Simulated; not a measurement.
Reactions of C$_{2}$H$_{7}$ClGeO$_{2}$, SMILES `C[O][GeH]([Cl])[O]C`.

Computed with an electronic-structure code on PBE0-D4/def2-TZVP structures; ΔE is electronic, products minus reactants. CCSD(T)/CBS adds triple-zeta CCSD(T) − MP2 to the extrapolated MP2 energy (def2 sets, frozen cores). This one scheme is used for every species, atoms too. Functionals use def2-TZVPP. B3LYP here is the variant with VWN-RPA as its local correlation; programs differ in this. Open shells (•) are unrestricted, without spin–orbit coupling. Spin–orbit coupling would lower the free atoms: a little for C, Cl, O; clearly for Ge. Bonds to Ge are less sure, by a few kJ/mol each and by 10 to 20 or more in all where they break to atoms, as the def2 sets lack core-valence functions. Scalar relativity is left out up to krypton. One conformer a species, not always the lowest.

```csv
reaction,PBE-D4 (kJ/mol),B3LYP-D4 (kJ/mol),ωB97M-V (kJ/mol),r2SCAN-D4 (kJ/mol)
`C[O][GeH]([Cl])[O]C` → `[CH2]` (triplet) + `C[O][GeH]([OH])[Cl]`,389,380,385,360
`C[O][GeH]([Cl])[O]C` + `Cl[CH2][GeH3]` → `C[CH](Cl)[GeH3]` + `C[O][GeH]([OH])[Cl]`,-59,-54,-60,-60
`C[O][GeH]([Cl])[O]C` + H–F → `C[O][GeH]([F])[Cl]` + CH₃OH,-21,-20,-22,-23
`C[O][GeH]([Cl])[O]C` + NH₃ → `C[O][GeH]([NH2])[Cl]` + CH₃OH,29,33,30,32
`C[O][GeH]([Cl])[O]C` + `[CH3][GeH]([OH])[F]` → `[CH3][Ge]([CH3])([OH])[F]` + `C[O][GeH]([OH])[Cl]`,-95,-91,-97,-98
`C[O][GeH]([Cl])[O]C` → `C[O][Ge][Cl]` + CH₃OH,54,55,70,83
`C[O][GeH]([Cl])[O]C` + H₂S → `C[O][GeH]([SH])[O]C` + HCl,26,32,32,31
`C[O][GeH]([Cl])[O]C` + `CC(C)N` → `C[O][GeH]([NH]C(C)C)[O]C` + HCl,76,75,76,79
`C[O][GeH]([Cl])[O]C` + `BN[SiH2]C` → `CBN[SiH2]C` + `C[O][GeH]([OH])[Cl]`,-100,-93,-99,-102
`C[O][GeH]([Cl])[O]C` → 2 C• + Cl• + Ge• + 7 H• + 2 O•,4783,4679,4704,4717
```

Question: Give the CCSD(T)/CBS values in the same order. (Best estimate.)

Answer: the program gave: 381, -64, -13, 31, -101, 77, 30, 70, -99, 4717 kJ/mol.

Largest T1 diagnostic: 0.015, for `C[O][Ge][Cl]`.

Wall times of runs on species here (2 to 24 atoms): PBE-D4/def2-TZVPP single point (20 runs), 0.2 to 6.5 s each on 2 to 6 threads, plus one NVIDIA H100 GPU for 3 of the runs; PBE0-D4/def2-TZVP vibrational analysis (15 runs), 1.2 s to 3.8 min each on 2 to 4 threads, plus one NVIDIA H100 GPU for one of the runs. They ran on various AMD EPYC, Arm Neoverse and Intel Xeon processors (where recorded). Some hosts and some GPUs were shared, so the times are rough. The program was a development build.
